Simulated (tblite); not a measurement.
Compound: C4H13FSi4.
Numbering: `[CH2:1]=[CH:2]/[C:3](=[CH:4]/[F:5])[SiH2:6][SiH2:7][SiH2:8][SiH3:9]` (hydrogens: H10, H11 on C1; H12 on C2; H13 on C4; H14, H15 on Si6; H16, H17 on Si7; H18, H19 on Si8; H20, H21, H22 on Si9)

Computed with GFN2-xTB (tblite), gas phase: L-BFGS steps from a force-field or distance-geometry start until the largest atomic force falls under 0.01 eV/Å.

Step 24: E = -727.7944 eV
```
atom  x, y, z in Å  |  force x, y, z in eV/Å
C1     -3.5125    0.3158   -0.7712   -0.003  -0.020  -0.024
C2     -2.9463    0.3095    0.4288   -0.030   0.020   0.002
C3     -1.5722    0.6790    0.7064    0.000  -0.007  -0.029
C4     -1.1364    0.5367    1.9548    0.022   0.011  -0.024
F5      0.1372    0.8186    2.2997    0.023  -0.006   0.022
Si6    -0.3802    1.2708   -0.6488    0.001   0.043   0.020
Si7     0.6471   -0.6041   -1.5412    0.026  -0.065   0.000
Si8     1.9225   -1.6885    0.0822   -0.005  -0.035   0.011
Si9     3.5661   -0.2777    0.8951    0.016   0.027   0.026
H10    -2.9782    0.6101   -1.6587   -0.014  -0.025   0.024
H11    -4.5398    0.0222   -0.9040   -0.002   0.004  -0.017
H12    -3.5326    0.0018    1.2876   -0.007   0.002   0.021
H13    -1.7056    0.1943    2.8105   -0.004  -0.007  -0.015
H14     0.5875    2.1526    0.0112    0.019   0.025   0.016
H15    -1.1389    2.1734   -1.5253   -0.029  -0.005  -0.017
H16    -0.3424   -1.4584   -2.2218   -0.003  -0.001   0.020
H17     1.5239   -0.1772   -2.6463   -0.018   0.012   0.003
H18     1.0214   -2.1475    1.1567    0.017   0.024  -0.026
H19     2.5012   -2.9560   -0.4021   -0.023   0.032  -0.018
H20     2.9755    0.9427    1.4424    0.027   0.000  -0.004
H21     4.4538    0.1303   -0.2021   -0.003   0.001   0.017
H22     4.4384   -0.8287    1.9350   -0.012  -0.032  -0.008
```

Step 25: E = -727.7952 eV
```
atom  x, y, z in Å  |  force x, y, z in eV/Å
C1     -3.5130    0.3145   -0.7713   -0.004  -0.026  -0.041
C2     -2.9474    0.3098    0.4285   -0.042   0.036   0.004
C3     -1.5745    0.6809    0.7057    0.017  -0.016  -0.035
C4     -1.1358    0.5367    1.9525    0.028   0.010  -0.018
F5      0.1390    0.8173    2.2930    0.036   0.000   0.030
Si6    -0.3822    1.2730   -0.6485    0.013   0.036   0.007
Si7     0.6463   -0.6037   -1.5395    0.015  -0.047  -0.008
Si8     1.9236   -1.6869    0.0821    0.001  -0.021   0.019
Si9     3.5691   -0.2791    0.8981    0.026   0.036   0.020
H10    -2.9774    0.6045   -1.6587    0.000  -0.013   0.002
H11    -4.5397    0.0217   -0.9059   -0.021  -0.005  -0.012
H12    -3.5355    0.0049    1.2861   -0.012  -0.005   0.048
H13    -1.7014    0.1935    2.8094   -0.018  -0.013  -0.002
H14     0.5876    2.1545    0.0098    0.010   0.024   0.013
H15    -1.1448    2.1742   -1.5230   -0.022  -0.002  -0.020
H16    -0.3454   -1.4583   -2.2172    0.002   0.000   0.022
H17     1.5204   -0.1769   -2.6472   -0.021   0.009   0.007
H18     1.0222   -2.1449    1.1565    0.016   0.018  -0.023
H19     2.5019   -2.9527   -0.4045   -0.020   0.020  -0.019
H20     2.9768    0.9417    1.4457    0.041  -0.017  -0.009
H21     4.4583    0.1286   -0.1999   -0.018  -0.003   0.038
H22     4.4417   -0.8342    1.9373   -0.027  -0.020  -0.021
```

Step 26: E = -727.7960 eV
```
atom  x, y, z in Å  |  force x, y, z in eV/Å
C1     -3.5137    0.3124   -0.7721   -0.006  -0.029  -0.040
C2     -2.9496    0.3108    0.4281   -0.041   0.043   0.006
C3     -1.5769    0.6828    0.7044    0.029  -0.023  -0.028
C4     -1.1347    0.5369    1.9495    0.026   0.004  -0.008
F5      0.1419    0.8158    2.2855    0.036   0.003   0.032
Si6    -0.3843    1.2762   -0.6482    0.026   0.016  -0.016
Si7     0.6456   -0.6038   -1.5374   -0.001  -0.011  -0.007
Si8     1.9250   -1.6850    0.0824    0.017   0.009   0.022
Si9     3.5730   -0.2802    0.9019    0.024   0.027   0.007
H10    -2.9765    0.5977   -1.6589    0.016  -0.001  -0.024
H11    -4.5400    0.0210   -0.9084   -0.039  -0.014  -0.007
H12    -3.5392    0.0086    1.2852   -0.013  -0.006   0.063
H13    -1.6967    0.1925    2.8081   -0.023  -0.015   0.002
H14     0.5878    2.1572    0.0082   -0.002   0.022   0.009
H15    -1.1523    2.1753   -1.5206   -0.011  -0.001  -0.020
H16    -0.3489   -1.4581   -2.2113    0.003  -0.002   0.020
H17     1.5158   -0.1764   -2.6482   -0.021   0.006   0.008
H18     1.0235   -2.1416    1.1558    0.008   0.008  -0.012
H19     2.5024   -2.9485   -0.4077   -0.014   0.000  -0.022
H20     2.9790    0.9401    1.4496    0.051  -0.023  -0.008
H21     4.4634    0.1266   -0.1965   -0.026  -0.004   0.050
H22     4.4451   -0.8410    1.9395   -0.038  -0.009  -0.029
```

Step 27: E = -727.7968 eV
```
atom  x, y, z in Å  |  force x, y, z in eV/Å
C1     -3.5147    0.3095   -0.7735   -0.009  -0.027  -0.020
C2     -2.9529    0.3128    0.4279   -0.028   0.038   0.007
C3     -1.5793    0.6844    0.7025    0.031  -0.025  -0.011
C4     -1.1329    0.5371    1.9461    0.018  -0.006   0.003
F5      0.1457    0.8142    2.2778    0.022   0.002   0.028
Si6    -0.3861    1.2801   -0.6483    0.032  -0.008  -0.037
Si7     0.6448   -0.6041   -1.5352   -0.016   0.030   0.001
Si8     1.9269   -1.6827    0.0831    0.032   0.039   0.017
Si9     3.5776   -0.2811    0.9062    0.009   0.003  -0.008
H10    -2.9751    0.5902   -1.6597    0.025   0.006  -0.041
H11    -4.5411    0.0200   -0.9113   -0.045  -0.020  -0.004
H12    -3.5434    0.0126    1.2853   -0.005   0.003   0.058
H13    -1.6917    0.1911    2.8065   -0.018  -0.011  -0.004
H14     0.5881    2.1606    0.0067   -0.014   0.020   0.004
H15    -1.1608    2.1764   -1.5184    0.004   0.000  -0.018
H16    -0.3528   -1.4579   -2.2044    0.002  -0.007   0.016
H17     1.5103   -0.1756   -2.6491   -0.019   0.003   0.006
H18     1.0250   -2.1377    1.1549   -0.003  -0.004   0.005
H19     2.5027   -2.9438   -0.4117   -0.008  -0.019  -0.023
H20     2.9825    0.9380    1.4538    0.055  -0.016  -0.001
H21     4.4686    0.1243   -0.1919   -0.023   0.001   0.049
H22     4.4482   -0.8488    1.9415   -0.040  -0.002  -0.026
```

**Question.** Estimate the geometry and energy of step 28. (The exact step hangs on the optimiser's Hessian estimate; all steps are aligned on step 27, rigid shifts and turns removed.)

**Answer.** E = -727.7977 eV, largest force 0.063 eV/Å
```
atom  x, y, z in Å  |  force x, y, z in eV/Å
C1     -3.5158    0.3063   -0.7752   -0.009  -0.018   0.006
C2     -2.9564    0.3154    0.4277   -0.006   0.023   0.004
C3     -1.5809    0.6854    0.7006    0.022  -0.023   0.005
C4     -1.1309    0.5371    1.9429    0.005  -0.016   0.009
F5      0.1496    0.8126    2.2712    0.000  -0.001   0.021
Si6    -0.3871    1.2837   -0.6490    0.023  -0.025  -0.045
Si7     0.6438   -0.6040   -1.5331   -0.023   0.057   0.011
Si8     1.9294   -1.6799    0.0840    0.036   0.052   0.005
Si9     3.5821   -0.2819    0.9102   -0.012  -0.024  -0.019
H10    -2.9734    0.5830   -1.6610    0.021   0.005  -0.039
H11    -4.5429    0.0187   -0.9141   -0.033  -0.021  -0.002
H12    -3.5474    0.0165    1.2864    0.010   0.020   0.035
H13    -1.6874    0.1896    2.8048   -0.009  -0.005  -0.014
H14     0.5882    2.1643    0.0054   -0.027   0.018  -0.003
H15    -1.1687    2.1773   -1.5167    0.019   0.000  -0.015
H16    -0.3564   -1.4580   -2.1974    0.001  -0.010   0.013
H17     1.5048   -0.1748   -2.6498   -0.015   0.000   0.001
H18     1.0264   -2.1341    1.1540   -0.009  -0.014   0.017
H19     2.5026   -2.9396   -0.4161   -0.005  -0.026  -0.019
H20     2.9870    0.9359    1.4577    0.051   0.001   0.011
H21     4.4730    0.1222   -0.1866   -0.008   0.009   0.033
H22     4.4502   -0.8564    1.9428   -0.034   0.000  -0.015
```

The energy changes by -0.0008 eV. The first-order estimate −F·Δx gives -0.0012 eV and the mean of the old and new forces, exact on a quadratic surface, -0.0008 eV. The step makes an angle of 76° with the force vector and moves no atom by more than 0.008 Å.

The cost below is that of the whole relaxation. Hardware: Arm Neoverse N1, one thread, no GPU, shared host with 64 logical CPUs at a one-minute load of 59. Cost: 2.0 s of wall time.
